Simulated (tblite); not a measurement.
Record of a relaxation.

Species: C4H5FSe.
Numbering: `[F:1][C@@H:2]1[CH2:3][CH:4]=[CH:5][Se:6]1` (hydrogens: H7 on C2; H8, H9 on C3; H10 on C4; H11 on C5)

Computed with GFN2-xTB (tblite), gas phase: L-BFGS steps from a force-field or distance-geometry start until the largest atomic force falls under 0.01 eV/Å. 12 of its 43 geometries are shown.

Step 0: E = -516.0626 eV, largest atomic force 3.309 eV/Å
```
atom  x, y, z in Å  |  force x, y, z in eV/Å
F1     -0.782   -1.104   -1.563   -0.857   0.111  -0.261
C2     -1.151   -0.678   -0.328    2.252  -0.010   0.960
C3     -0.553    0.669    0.013   -2.434   2.241   0.034
C4      0.896    0.680   -0.017    2.174   0.432  -0.454
C5      1.511   -0.414    0.418   -1.296  -0.064  -0.018
Se6     0.077   -1.652    0.907    0.801  -1.344   0.410
H7     -2.181   -0.806   -0.043   -0.346  -0.207  -0.455
H8     -1.005    1.481   -0.618    0.334  -0.474   0.422
H9     -0.852    0.863    1.093   -0.011   0.012  -0.932
H10     1.479    1.551   -0.357   -0.544  -0.407   0.109
H11     2.566   -0.588    0.467   -0.072  -0.290   0.185
```

Step 4: E = -516.5127 eV, largest atomic force 0.471 eV/Å
```
atom  x, y, z in Å  |  force x, y, z in eV/Å
F1     -0.848   -1.080   -1.556    0.032   0.158   0.214
C2     -1.059   -0.679   -0.259   -0.237  -0.012  -0.244
C3     -0.580    0.739    0.015    0.016  -0.270  -0.089
C4      0.917    0.696   -0.030    0.100  -0.190   0.213
C5      1.460   -0.431    0.422   -0.095   0.310  -0.111
Se6     0.149   -1.748    0.921    0.168   0.016  -0.345
H7     -2.138   -0.824   -0.086    0.306  -0.092   0.232
H8     -1.018    1.498   -0.629   -0.048  -0.102  -0.077
H9     -0.872    0.892    1.056   -0.156   0.432   0.106
H10     1.472    1.556   -0.366    0.061  -0.065  -0.012
H11     2.521   -0.617    0.485   -0.148  -0.185   0.113
```

Step 8: E = -516.5834 eV, largest atomic force 0.355 eV/Å
```
atom  x, y, z in Å  |  force x, y, z in eV/Å
F1     -0.857   -1.045   -1.549   -0.007   0.064  -0.276
C2     -1.049   -0.678   -0.256    0.099  -0.051   0.265
C3     -0.588    0.736    0.020   -0.020   0.328   0.134
C4      0.912    0.708   -0.010   -0.043   0.103  -0.044
C5      1.449   -0.421    0.420    0.145  -0.201   0.072
Se6     0.200   -1.782    0.845   -0.199  -0.141  -0.067
H7     -2.095   -0.859   -0.034   -0.243  -0.120   0.196
H8     -1.028    1.470   -0.654    0.035  -0.113  -0.186
H9     -0.908    0.993    1.043    0.001  -0.025  -0.174
H10     1.483    1.546   -0.368   -0.008   0.083   0.081
H11     2.486   -0.667    0.518    0.239   0.074   0.000
```

Step 11: E = -516.6086 eV, largest atomic force 0.332 eV/Å
```
atom  x, y, z in Å  |  force x, y, z in eV/Å
F1     -0.865   -1.017   -1.561   -0.194   0.150   0.224
C2     -1.045   -0.680   -0.239   -0.130   0.049  -0.073
C3     -0.591    0.751    0.026    0.069  -0.195  -0.149
C4      0.913    0.711    0.002    0.082  -0.144   0.069
C5      1.456   -0.427    0.422   -0.001   0.009  -0.032
Se6     0.201   -1.807    0.802    0.021  -0.039   0.037
H7     -2.094   -0.886    0.011    0.115   0.015  -0.042
H8     -1.028    1.446   -0.689    0.067  -0.034  -0.151
H9     -0.927    1.039    1.027   -0.021   0.002   0.015
H10     1.487    1.550   -0.357   -0.042   0.033   0.155
H11     2.497   -0.677    0.531    0.034   0.154  -0.054
```

Step 15: E = -516.6378 eV, largest atomic force 0.322 eV/Å
```
atom  x, y, z in Å  |  force x, y, z in eV/Å
F1     -0.925   -0.960   -1.548   -0.118  -0.196  -0.226
C2     -1.056   -0.676   -0.221    0.088  -0.091   0.033
C3     -0.585    0.745    0.013   -0.039   0.070   0.090
C4      0.921    0.695    0.023   -0.124   0.090  -0.023
C5      1.469   -0.445    0.420   -0.018   0.013  -0.018
Se6     0.211   -1.844    0.764    0.149   0.105  -0.036
H7     -2.084   -0.911    0.056   -0.106   0.105   0.065
H8     -1.000    1.400   -0.761    0.162  -0.074   0.082
H9     -0.946    1.086    0.993    0.045   0.029  -0.108
H10     1.480    1.560   -0.298    0.017  -0.047   0.157
H11     2.521   -0.650    0.531   -0.057  -0.005  -0.016
```

Step 19: E = -516.6628 eV, largest atomic force 0.273 eV/Å
```
atom  x, y, z in Å  |  force x, y, z in eV/Å
F1     -1.021   -0.948   -1.561   -0.052  -0.198   0.180
C2     -1.061   -0.691   -0.211   -0.067   0.033  -0.059
C3     -0.583    0.736    0.007    0.049  -0.054  -0.120
C4      0.912    0.693    0.050    0.140   0.034   0.077
C5      1.476   -0.449    0.412    0.022   0.048   0.010
Se6     0.254   -1.865    0.706   -0.104  -0.127  -0.107
H7     -2.083   -0.910    0.120    0.078   0.046   0.014
H8     -0.937    1.343   -0.823   -0.073   0.140  -0.051
H9     -0.964    1.150    0.942   -0.081  -0.043   0.027
H10     1.481    1.569   -0.198    0.051   0.170   0.027
H11     2.530   -0.625    0.529    0.039  -0.051   0.001
```

Step 23: E = -516.6899 eV, largest atomic force 0.206 eV/Å
```
atom  x, y, z in Å  |  force x, y, z in eV/Å
F1     -1.124   -1.013   -1.546    0.013   0.055   0.070
C2     -1.069   -0.701   -0.211    0.030   0.106   0.021
C3     -0.570    0.732   -0.021    0.014   0.065  -0.046
C4      0.928    0.711    0.086   -0.041  -0.056  -0.019
C5      1.490   -0.446    0.407   -0.006  -0.036  -0.008
Se6     0.273   -1.900    0.631    0.082   0.172  -0.072
H7     -2.075   -0.885    0.181    0.058  -0.005   0.080
H8     -0.892    1.331   -0.877   -0.027  -0.001   0.025
H9     -0.993    1.176    0.890    0.000  -0.142  -0.149
H10     1.492    1.616   -0.092   -0.093  -0.094   0.042
H11     2.546   -0.618    0.525   -0.032  -0.065   0.057
```

Step 27: E = -516.7020 eV, largest atomic force 0.081 eV/Å
```
atom  x, y, z in Å  |  force x, y, z in eV/Å
F1     -1.226   -1.011   -1.523   -0.032   0.039  -0.009
C2     -1.071   -0.696   -0.198    0.020  -0.063  -0.020
C3     -0.560    0.735   -0.051   -0.011  -0.050  -0.015
C4      0.929    0.712    0.119   -0.013   0.019  -0.039
C5      1.501   -0.450    0.400    0.010   0.049  -0.017
Se6     0.316   -1.919    0.532   -0.072  -0.035   0.009
H7     -2.043   -0.886    0.272    0.068   0.021   0.029
H8     -0.848    1.292   -0.947    0.033   0.024   0.006
H9     -1.028    1.218    0.810    0.001  -0.019   0.021
H10     1.483    1.630    0.017   -0.007   0.013  -0.015
H11     2.553   -0.622    0.542    0.004   0.001   0.050
```

Step 31: E = -516.7039 eV, largest atomic force 0.045 eV/Å
```
atom  x, y, z in Å  |  force x, y, z in eV/Å
F1     -1.258   -1.008   -1.519   -0.030  -0.013  -0.031
C2     -1.069   -0.701   -0.198   -0.014   0.032  -0.025
C3     -0.558    0.731   -0.061    0.021   0.023   0.007
C4      0.928    0.714    0.122    0.023  -0.013   0.014
C5      1.504   -0.448    0.396   -0.012  -0.034   0.017
Se6     0.319   -1.926    0.510    0.032   0.013  -0.008
H7     -2.027   -0.882    0.299   -0.009  -0.017   0.017
H8     -0.832    1.286   -0.962   -0.002  -0.008   0.002
H9     -1.035    1.222    0.792    0.016  -0.016   0.015
H10     1.479    1.637    0.042   -0.008   0.013  -0.035
H11     2.554   -0.622    0.554   -0.015   0.019   0.027
```

Step 34: E = -516.7047 eV, largest atomic force 0.037 eV/Å
```
atom  x, y, z in Å  |  force x, y, z in eV/Å
F1     -1.265   -1.007   -1.523   -0.019   0.001  -0.008
C2     -1.069   -0.699   -0.203   -0.002  -0.015   0.023
C3     -0.556    0.732   -0.062   -0.011   0.001  -0.005
C4      0.931    0.713    0.121   -0.022   0.008  -0.002
C5      1.502   -0.450    0.398    0.019   0.024   0.021
Se6     0.320   -1.926    0.508    0.004  -0.001  -0.024
H7     -2.021   -0.884    0.303   -0.024  -0.004  -0.011
H8     -0.832    1.288   -0.961   -0.003   0.010  -0.005
H9     -1.033    1.217    0.795    0.023  -0.004   0.003
H10     1.476    1.639    0.034    0.013  -0.022  -0.013
H11     2.551   -0.621    0.563    0.022   0.002   0.020
```

Step 38: E = -516.7053 eV, largest atomic force 0.032 eV/Å
```
atom  x, y, z in Å  |  force x, y, z in eV/Å
F1     -1.278   -1.005   -1.524    0.001   0.005   0.032
C2     -1.071   -0.700   -0.204   -0.007   0.000  -0.015
C3     -0.556    0.731   -0.064    0.004  -0.012  -0.002
C4      0.930    0.713    0.120    0.018  -0.009  -0.014
C5      1.504   -0.447    0.404   -0.006  -0.006   0.000
Se6     0.323   -1.927    0.498    0.005  -0.002  -0.007
H7     -2.021   -0.886    0.307    0.003   0.005  -0.013
H8     -0.830    1.290   -0.962   -0.011  -0.003   0.013
H9     -1.027    1.214    0.796   -0.006   0.007  -0.006
H10     1.477    1.637    0.027    0.007   0.000   0.006
H11     2.553   -0.618    0.577   -0.006   0.014   0.005
```

Step 42: E = -516.7055 eV, largest atomic force 0.009 eV/Å
```
atom  x, y, z in Å  |  force x, y, z in eV/Å
F1     -1.287   -1.005   -1.522    0.001  -0.004  -0.008
C2     -1.071   -0.701   -0.204    0.005   0.000   0.006
C3     -0.555    0.730   -0.066   -0.001   0.003   0.001
C4      0.932    0.713    0.121   -0.005   0.001   0.001
C5      1.505   -0.447    0.405    0.001   0.000  -0.005
Se6     0.327   -1.929    0.489   -0.006  -0.002  -0.002
H7     -2.019   -0.886    0.312    0.001   0.002   0.003
H8     -0.829    1.288   -0.965   -0.004  -0.002   0.000
H9     -1.029    1.217    0.790    0.005   0.000   0.000
H10     1.478    1.638    0.034    0.003  -0.003   0.001
H11     2.553   -0.616    0.581    0.001   0.005   0.004
```

**Question.** Summarise the path.

**Answer.** The energy falls by 14.83 kcal/mol from step 0 to step 42; nine tenths of that is first reached at step 16. It falls at every step. The largest force goes from 3.309 to 0.009 eV/Å. Among the bonds C5–Se6 changes most, from 1.956 to 1.895 Å; the atoms move by 0.358 Å rms after alignment.

**Question.** Follow the three bonds and two angles with the largest change from start to end.

**Answer.** 
```tsv
step	E above end (kcal/mol)	largest force (eV/Å)	C5–Se6 (Å)	C3–C4 (Å)	C3–H9 (Å)	C3–C2–Se6 (°)	F1–C2–H7 (°)
0	14.83	3.309	1.956	1.450	1.137	93.0	117.6
2	7.24	0.856	1.940	1.517	1.094	98.1	111.4
4	4.45	0.471	1.924	1.498	1.091	101.6	105.1
5	4.07	0.363	1.921	1.496	1.099	101.7	105.0
7	3.24	0.468	1.904	1.499	1.105	102.3	105.9
9	2.56	0.244	1.894	1.503	1.098	103.7	107.1
11	2.23	0.332	1.904	1.505	1.094	104.8	107.4
13	1.88	0.251	1.916	1.508	1.097	105.8	107.3
15	1.56	0.322	1.912	1.507	1.098	106.1	107.0
16	1.39	0.374	1.903	1.504	1.097	106.1	106.9
18	1.11	0.253	1.893	1.498	1.092	106.2	106.8
20	0.82	0.342	1.899	1.496	1.092	106.4	106.5
22	0.48	0.247	1.910	1.500	1.097	106.8	106.0
24	0.26	0.189	1.905	1.502	1.099	107.2	105.7
26	0.11	0.110	1.893	1.500	1.095	107.8	105.8
27	0.08	0.081	1.892	1.499	1.093	107.9	106.0
29	0.05	0.065	1.895	1.498	1.092	108.2	106.2
31	0.04	0.045	1.898	1.498	1.093	108.3	106.2
33	0.02	0.048	1.896	1.498	1.094	108.2	106.4
35	0.01	0.038	1.895	1.498	1.093	108.1	106.5
37	0.01	0.056	1.896	1.498	1.093	108.1	106.4
38	0.00	0.032	1.896	1.498	1.093	108.1	106.3
40	0.00	0.015	1.896	1.498	1.093	108.1	106.2
42	0.00	0.009	1.895	1.498	1.093	108.1	106.2
```

The cost below is that of the whole relaxation. On an Arm Neoverse V1 with one thread (shared host), this took 0.2 s wall.
